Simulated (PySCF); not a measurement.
Redox energetics: trifluoroacetic acid

System: trifluoroacetic acid, `O=C(O)C(F)(F)F` (C2HF3O2). Coordinates in Å; atoms count from 1 in this order:
```
O     0.5173    1.0782   -1.2777
C     0.4114    0.1970   -0.4792
O     1.2244   -0.8377   -0.3330
C    -0.7550    0.1122    0.5351
F    -1.4807    1.2140    0.4889
F    -1.5343   -0.9278    0.2358
F    -0.2962   -0.0487    1.7738
H     1.9316   -0.7689   -0.9932
```

Energies: PBE0-D3(BJ)/ma-def2-TZVP (PySCF, density fitting, integration grid level 2) on PBE0-D3(BJ)/ma-def2-SVP structures. Thermal corrections: GFN2-xTB frequencies, unscaled, ideal gas at 298.15 K and 1 bar, quasi-RRHO entropy. These were taken at the GFN2-xTB minima.

Frontier levels of the parent: HOMO -9.24 eV, LUMO -1.18 eV.

Oxidation to the radical cation:
* Vertical ionisation energy (electronic): 11.70 eV
* Adiabatic ionisation energy (with zero-point energy): 11.25 eV
* Adiabatic, electronic part: 11.30 eV
* Vertical gap at the product's structure: 10.45 eV
* Inner reorganisation energy (four-point): 1252 meV
* Relaxation of product / of parent: 401 / 851 meV
* ⟨S²⟩ of the product: 0.757
* Largest spin populations: O1 0.65, C4 0.14
* Largest changes of atomic charge: O1 0.36, O3 0.13, F6 0.11, F7 0.10
* Distances that move most (Å): C2–C4 1.548 → 1.736; C2–O3 1.324 → 1.266; C4–F6 1.334 → 1.293; C4–F5 1.320 → 1.282
* Potential in acetonitrile: 8.66 V absolute, 4.26 V against Fc+/Fc computed at 4.40 V (solvation -26 → -272 kJ/mol)

Reduction to the radical anion:
* Vertical electron affinity (electronic): -0.52 eV
* Adiabatic electron affinity (with zero-point energy): 0.00 eV
* Adiabatic, electronic part: -0.08 eV
* Vertical gap at the product's structure: 1.16 eV
* ⟨S²⟩ of the product: 0.754
* Largest spin populations: C2 0.53, O1 0.28
* Largest changes of atomic charge: C2 -0.31, O1 -0.26, O3 -0.15, F6 -0.08
* Distances that move most (Å): C2–O3 1.324 → 1.419; O1–C2 1.194 → 1.267; C4–F6 1.334 → 1.392; C2–C4 1.548 → 1.491
* Potential in acetonitrile: 2.27 V absolute, -2.13 V against Fc+/Fc computed at 4.40 V (solvation -26 → -242 kJ/mol)

Solvents are IEF-PCM continua (electrostatics only, gas-phase structures); absolute potentials refer to an electron at rest in vacuum. Fc+/Fc in acetonitrile, 4.40 V, is PBE0-D3(BJ)/ma-def2-TZVP on PBE0-D3(BJ)/def2-SVP structures with GFN2-xTB thermal terms. Benchmark calculations put it near 5.0 V in acetonitrile and DMSO, so it is about 0.6 V low, and the value against it can read up to that much too high.

Measured values (NIST Chemistry WebBook, evaluated or the median of agreeing entries): vertical ionisation energy 12.00 eV (computed 11.70, difference -0.30); adiabatic ionisation energy 11.50 eV (computed 11.25, difference -0.25).

Caveats: thermal terms of [C2HF3O2]+• come from a GFN2-xTB structure of other bonding; thermal terms of [C2HF3O2]-• come from a GFN2-xTB structure of other bonding; a negative vertical affinity means that the electron isn't bound at that structure, so the value and what is derived from it hang on the basis.

Hardware: 1 thread of Arm Neoverse V1, shared with other jobs. Command: `OMP_NUM_THREADS=1 python redox_run.py task.json out`. Structures, frequencies and single points: 11 min.
